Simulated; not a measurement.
Values are calculated unless marked as measured or tabulated.
The plutonium ion Pu29+, configuration [Kr] 4d10 4f14 5s2 5p3.

Code: a radial shooting solver on a logarithmic mesh with Libxc functionals. Model: scalar-relativistic Kohn-Sham, BLYP, spin-polarised, spherical densities, finite nucleus; open shells are filled with parallel spins first (spin-orbit coupling, left out, can overturn this in heavy ions); Fermi nuclear charge, rms radius 5.8948 fm.

Energy parts (hartree):
part                       energy
total                 -29191.1411
kinetic                34656.2785
electron-nucleus      -72195.2284
Hartree                 8808.0367
exchange-correlation    -460.2280

Orbitals (lengths in bohr, moments of r in powers of bohr):
| orbital | occ. | eigenvalue (hartree) | <r> |
|---|---|---|---|
| 1s up | 1 | -4520.585 | 0.01322 |
| 1s down | 1 | -4520.546 | 0.01322 |
| 2s up | 1 | -876.6804 | 0.05548 |
| 2s down | 1 | -876.6596 | 0.05548 |
| 2p up | 3 | -728.6602 | 0.05197 |
| 2p down | 3 | -728.6291 | 0.05198 |
| 3s up | 1 | -244.6170 | 0.1430 |
| 3s down | 1 | -244.5922 | 0.1430 |
| 3p up | 3 | -203.6854 | 0.1477 |
| 3p down | 3 | -203.6582 | 0.1477 |
| 3d up | 5 | -169.3134 | 0.1344 |
| 3d down | 5 | -169.2868 | 0.1344 |
| 4s up | 1 | -83.98973 | 0.3074 |
| 4s down | 1 | -83.94513 | 0.3073 |
| 4p up | 3 | -70.50097 | 0.3309 |
| 4p down | 3 | -70.45276 | 0.3307 |
| 4d up | 5 | -57.35248 | 0.3408 |
| 4d down | 5 | -57.29780 | 0.3404 |
| 4f up | 7 | -43.64510 | 0.3303 |
| 4f down | 7 | -43.58774 | 0.3296 |
| 5s up | 1 | -38.68563 | 0.5970 |
| 5s down | 1 | -38.42755 | 0.5960 |
| 5p up | 3 | -33.84419 | 0.6484 |
| 5p down | 0 | -33.57101 | 0.6487 |

The highest occupied level is 5p up at -920.95 eV. For comparison, the ionisation energy in NIST's Atomic Spectra Database is 930 eV (theoretical). In exact Kohn-Sham theory the highest level is minus the ionisation energy; the functional's error, spin-orbit coupling or QED terms that a run lacks, the filling of open shells and the uncertainty of a tabulated value can all part the two. The spin density at the nucleus is -95.56 e/bohr^3 (1s -41.37, 2s 13.28, 3s 16.04, 4s 4.22, 5s -87.72). Spin moment in Bohr magnetons: 3. The electron density at the nucleus is 8.031e+06 e/bohr^3 (large components only). The density falls to 0.001 e/bohr^3 at r = 1.42 bohr. Summed over all electrons, <r^2> = 6.690 bohr^2, which gives a Langevin (diamagnetic) susceptibility term of -5.3 x 10^-6 cm^3/mol.

Timing: the calculation behind this took 0.26 s of wall time on one thread (processor not recorded).
